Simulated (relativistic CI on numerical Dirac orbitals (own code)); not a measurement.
## Line list: Forbidden lines, Pa¹²⁺

These numbers are calculated, not measured: Dirac-Coulomb-Breit CI, orbitals from a KLI potential per configuration, QED by a radiative potential, unscaled Slater integrals (own radial code, finite nucleus).

Configurations in the expansion (outside the closed core [Xe] 4f14): 5d10.6s, 5d10.6p, 5d10.5f, 5d10.6d, 5d9.6s.5f, 5d10.6f, 5d9.6s2, 5d10.6g, 5d10.7s, 5d9.6s.6p, 5d10.7p, 5d9.6s.5g. Double excitations out of closed p, d and f shells are left out; levels of such configurations are missing from the list, as are those of other unlisted configurations, and high levels can miss mixing partners.

```csv
λ vac (nm),Lower,Upper,Type,A (s⁻¹),E lower (eV),E upper (eV)
16.891,5d10.5f 2F°_7/2 [5],5d9.6s.5f 2G°_9/2 [68],E2,1.26e+06,36.343,109.748
16.909,5d10.5f 2F°_5/2 [4],5d9.6s.5f 2H°_9/2 [66],E2,1.01e+05,35.436,108.761
17.121,5d10.5f 2F°_7/2 [5],5d9.6s.5f 2H°_9/2 [66],E2,1.14e+04,36.343,108.761
17.296,5d10.5f 2F°_7/2 [5],5d9.6s.5f 2H°_11/2 [64],E2,8.92e+05,36.343,108.025
17.386,5d10.5f 2F°_5/2 [4],5d9.6s.5f 4H°_9/2 [59],E2,7.51e+05,35.436,106.750
17.565,5d10.5f 2F°_5/2 [4],5d9.6s.5f 4H°_7/2 [55],E2,2.79e+05,35.436,106.022
18.321,5d10.5f 2F°_5/2 [4],5d9.6s.5f 2G°_9/2 [46],E2,4.56e+04,35.436,103.110
18.570,5d10.5f 2F°_7/2 [5],5d9.6s.5f 2G°_9/2 [46],E2,4.31e+05,36.343,103.110
18.851,5d10.5f 2F°_5/2 [4],5d9.6s.5f 2G°_9/2 [39],E2,1.37e+05,35.436,101.205
18.993,5d10.5f 2F°_5/2 [4],5d9.6s.5f 2G°_7/2 [38],E2,4.77e+05,35.436,100.716
19.036,5d10.5f 2F°_7/2 [5],5d9.6s.5f 4G°_11/2 [42],E2,1.44e+05,36.343,101.476
19.107,5d10.5f 2F°_5/2 [4],5d9.6s.5f 4F°_9/2 [36],E2,1.20e+05,35.436,100.326
19.115,5d10.5f 2F°_7/2 [5],5d9.6s.5f 2G°_9/2 [39],E2,2.42e+05,36.343,101.205
19.293,5d10.5f 2F°_7/2 [5],5d9.6s.5f 2H°_11/2 [37],E2,4.69e+05,36.343,100.606
19.516,5d10.5f 2F°_5/2 [4],5d9.6s.5f 4H°_9/2 [27],E2,4.12e+05,35.436,98.964
19.948,5d10.5f 2F°_7/2 [5],5d9.6s.5f 4H°_11/2 [26],E2,8.60e+04,36.343,98.495
20.314,5d10.5f 2F°_7/2 [5],5d9.6s.6p 4F°_9/2 [22],E2,1.04e+03,36.343,97.378
85.952,5d10.6p 2P°_1/2 [2],5d10.5f 2F°_5/2 [4],E2,1.17e+03,21.011,35.436
91.499,5d9.6s.6p 4P°_5/2 [10],5d9.6s.6p 4F°_9/2 [22],E2,1.33e+03,83.828,97.378
108.39,5d9.6s.6p 4F°_7/2 [12],5d9.6s.6p 4F°_9/2 [22],M1,9.09e+03,85.940,97.378
```

Terms are leading LS components. Brackets give the number of a level in order of energy, since labels repeat. The list gives strong lines, with weight on those to low levels. Levels whose partners in the same complex of configurations lie outside the list can be far off, and so can their lines. Rates are taken at the computed energies, electric ones in the length gauge.

At this charge transitions that keep the count of f electrons are usually good to a few per cent. Levels and lines within the n = 5 or 6 shells can be off by up to 10 % or somewhat more, and those that change n by about 2 %, since core polarisation is missing. Levels that differ in their count of f electrons can be misplaced by several ten thousand cm⁻¹, since the correlation energy of f electrons is missing or only estimated; rates across such gaps can be off by orders of magnitude.

LS names give the leading component of a level, which can be under half, so a name can repeat, a term be missing and a line seem to break the LS rules.

The run behind this took 0.82 s on one thread of Intel Xeon 6975P-C (Granite Rapids). The host was shared, so the time is rough.
